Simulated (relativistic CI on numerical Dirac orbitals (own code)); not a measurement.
Electric-dipole lines of Rn¹⁶⁺

Method of calculation: Dirac-Coulomb-Breit CI, KLI orbitals optimised for each configuration, QED by a radiative potential, unscaled Slater integrals (own radial code, finite nucleus).

Configuration list (outside the closed core [Kr] 4d10): 4f14.5s2.5p6.5d2, 4f14.5s2.5p6.5d.5f, 4f14.5s2.5p5.5d3, 4f14.5s2.5p6.5d.6s, 4f14.5s2.5p6.5f2, 4f14.5s2.5p6.5d.5g, 4f14.5s2.5p6.5d.6p, 4f14.5s.5p6.5d3, 4f14.5s2.5p6.6s2, 4f14.5s2.5p5.5d2.5f, 4f14.5s2.5p6.5f.6s, 4f14.5s2.5p6.6s.6p, 4f14.5s2.5p6.5d.6d, 4f14.5s2.5p6.5f.6p, 4f14.5s2.5p6.5g2, 4f14.5s2.5p6.6p2, 4f14.5s2.5p5.5d2.5g, 4f14.5s.5p6.5d2.5f, 4f14.5s2.5p5.5d2.6s, 4f14.5s2.5p6.5d.7s, 4f14.5s2.5p6.5g.6s, 4f14.5s2.5p6.5d.6f, 4f14.5s2.5p6.5d.7p, 4f14.5s2.5p6.5f.5g, 4f14.5s2.5p5.5d2.6p, 4f14.5s2.5p6.5g.6p, 4f14.5s.5p6.5d2.5g, 4f13.5s2.5p6.5d3, 4f14.5p6.5d4, 4f14.5p5.5d5. Double excitations out of closed p, d and f shells are left out; levels of such configurations are missing from the list, as are those of other unlisted configurations, and high levels can miss mixing partners. Some configurations lack a partner that the ground configuration has and come out too high, among them 4f14.5s2.5p5.5d2.5f, 4f14.5s2.5p5.5d2.5g, 4f14.5s.5p6.5d2.5f, 4f14.5s2.5p5.5d2.6s, 4f14.5s2.5p5.5d2.6p.

| λ vac (nm) | Lower | Upper | A (s⁻¹) | gf | Branching (%) |
| --- | --- | --- | --- | --- | --- |
| 9.1590 | 4f14.5s2.5p6.5d2 3F_2 [1] | 4f14.5s2.5p5.5d3 3D°_1 [136] | 1.18e+12 | 4.44e+00 | 60.8 |
| 9.2956 | 4f14.5s2.5p6.5d2 3P_2 [4] | 4f14.5s2.5p5.5d3 3S°_1 [146] | 1.24e+12 | 4.80e+00 | 67.2 |
| 9.3725 | 4f14.5s2.5p6.5d2 3P_2 [4] | 4f14.5s2.5p5.5d3 3F°_3 [142] | 5.94e+11 | 5.48e+00 | 35.5 |
| 9.3910 | 4f14.5s2.5p6.5d2 1G_4 [5] | 4f14.5s2.5p5.5d3 3F°_4 [143] | 1.42e+12 | 1.69e+01 | 83.6 |
| 9.4000 | 4f14.5s2.5p6.5d2 1G_4 [5] | 4f14.5s2.5p5.5d3 3F°_3 [142] | 7.38e+11 | 6.85e+00 | 44.2 |
| 9.4027 | 4f14.5s2.5p6.5d2 3P_1 [6] | 4f14.5s2.5p5.5d3 3D°_2 [144] | 7.09e+11 | 4.70e+00 | 55.6 |
| 9.4563 | 4f14.5s2.5p6.5d2 3F_4 [7] | 4f14.5s2.5p5.5d3 1F°_3 [151] | 6.66e+11 | 6.25e+00 | 70.2 |
| 9.4663 | 4f14.5s2.5p6.5d2 3P_2 [8] | 4f14.5s2.5p5.5d3 1D°_2 [154] | 1.06e+12 | 7.11e+00 | 99.1 |
| 9.5022 | 4f14.5s2.5p6.5d2 3P_2 [8] | 4f14.5s2.5p5.5d3 3D°_3 [153] | 9.09e+11 | 8.61e+00 | 75.7 |
| 9.5192 | 4f14.5s2.5p6.5d2 3F_4 [7] | 4f14.5s2.5p5.5d3 1G°_4 [150] | 1.46e+12 | 1.78e+01 | 94.8 |
| 9.5278 | 4f14.5s2.5p6.5d2 3P_2 [8] | 4f14.5s2.5p5.5d3 1P°_1 [152] | 1.41e+12 | 5.75e+00 | 95.3 |
| 9.5550 | 4f14.5s2.5p6.5d2 3F_4 [7] | 4f14.5s2.5p5.5d3 3G°_5 [149] | 1.26e+12 | 1.90e+01 | 95.1 |
| 9.5562 | 4f14.5s2.5p6.5d2 3F_3 [3] | 4f14.5s2.5p5.5d3 3D°_2 [135] | 6.46e+11 | 4.42e+00 | 68.1 |
| 9.8030 | 4f14.5s2.5p6.5d2 3F_2 [1] | 4f14.5s2.5p5.5d3 3F°_2 [118] | 1.07e+12 | 7.71e+00 | 85.2 |
| 9.9905 | 4f14.5s2.5p6.5d2 3F_3 [3] | 4f14.5s2.5p5.5d3 3H°_4 [125] | 2.81e+11 | 3.78e+00 | 82.8 |
| 10.152 | 4f14.5s2.5p6.5d2 3F_3 [3] | 4f14.5s2.5p5.5d3 3G°_4 [120] | 4.39e+11 | 6.10e+00 | 83.6 |
| 10.170 | 4f14.5s2.5p6.5d2 3F_3 [3] | 4f14.5s2.5p5.5d3 5G°_3 [119] | 4.71e+11 | 5.12e+00 | 54.6 |
| 10.222 | 4f14.5s2.5p6.5d2 1G_4 [5] | 4f14.5s2.5p5.5d3 3G°_5 [124] | 6.30e+11 | 1.09e+01 | 94.4 |
| 10.337 | 4f14.5s2.5p6.5d2 3P_2 [4] | 4f14.5s2.5p5.5d3 5G°_3 [119] | 3.83e+11 | 4.29e+00 | 44.3 |
| 10.888 | 4f14.5s2.5p6.5d2 3F_2 [1] | 4f14.5s2.5p6.5d.5f 3G°_3 [98] | 1.25e+12 | 1.55e+01 | 93.5 |
| 11.194 | 4f14.5s2.5p6.5d2 3P_0 [2] | 4f14.5s2.5p6.5d.5f 3D°_1 [102] | 7.63e+11 | 4.30e+00 | 65.3 |
| 11.309 | 4f14.5s2.5p6.5d2 3F_3 [3] | 4f14.5s2.5p6.5d.5f 3G°_4 [103] | 4.96e+11 | 8.55e+00 | 69.2 |
| 11.393 | 4f14.5s2.5p6.5d2 1G_4 [5] | 4f14.5s2.5p6.5d.5f 1H°_5 [109] | 3.13e+11 | 6.71e+00 | 58.8 |
| 11.562 | 4f14.5s2.5p6.5d2 3P_2 [4] | 4f14.5s2.5p6.5d.5f 1F°_3 [101] | 3.34e+11 | 4.69e+00 | 50.0 |
| 11.673 | 4f14.5s2.5p6.5d2 1G_4 [5] | 4f14.5s2.5p6.5d.5f 3G°_5 [99] | 3.06e+11 | 6.87e+00 | 59.0 |
| 11.811 | 4f14.5s2.5p6.5d2 3F_3 [3] | 4f14.5s2.5p6.5d.6p 3F°_3 [93] | 2.46e+11 | 3.60e+00 | 48.1 |
| 11.928 | 4f14.5s2.5p6.5d2 3F_4 [7] | 4f14.5s2.5p6.5d.5f 1H°_5 [109] | 2.19e+11 | 5.15e+00 | 41.2 |
| 12.218 | 4f14.5s2.5p6.5d2 3P_2 [8] | 4f14.5s2.5p6.5d.5f 3D°_3 [106] | 3.92e+11 | 6.14e+00 | 91.1 |
| 12.236 | 4f14.5s2.5p6.5d2 3F_4 [7] | 4f14.5s2.5p6.5d.5f 3G°_5 [99] | 2.13e+11 | 5.25e+00 | 41.0 |
| 12.335 | 4f14.5s2.5p6.5d2 3F_4 [7] | 4f14.5s2.5p6.5d.5f 3F°_4 [96] | 3.45e+11 | 7.08e+00 | 86.4 |

Terms are leading LS components. Brackets give the number of a level in order of energy, since labels repeat. The list gives strong lines, with weight on those to low levels, without lines whose two gauges differ by over a factor of 2.5, among the lowest 400 of 2495 levels, so that lines to higher ones, which can be the strongest, are missing. Levels whose partners in the same complex of configurations lie outside the list can be far off, and so can their lines. Rates are taken at the computed energies, electric ones in the length gauge.

At this charge transitions that keep the count of f electrons are usually good to a few per cent. Terms inside the open d or f shell come out 10 to 20 % too wide with unscaled integrals. Levels that differ in their count of f electrons can be misplaced by several ten thousand cm⁻¹, since the correlation energy of f electrons is missing or only estimated; rates across such gaps can be off by orders of magnitude.

LS names give the leading component of a level, which can be under half, so a name can repeat, a term be missing and a line seem to break the LS rules.

The calculation behind this took 6.5 s of wall time on one thread of Intel Xeon Platinum 8259CL (Skylake/Cascade Lake). The host was shared with other jobs.
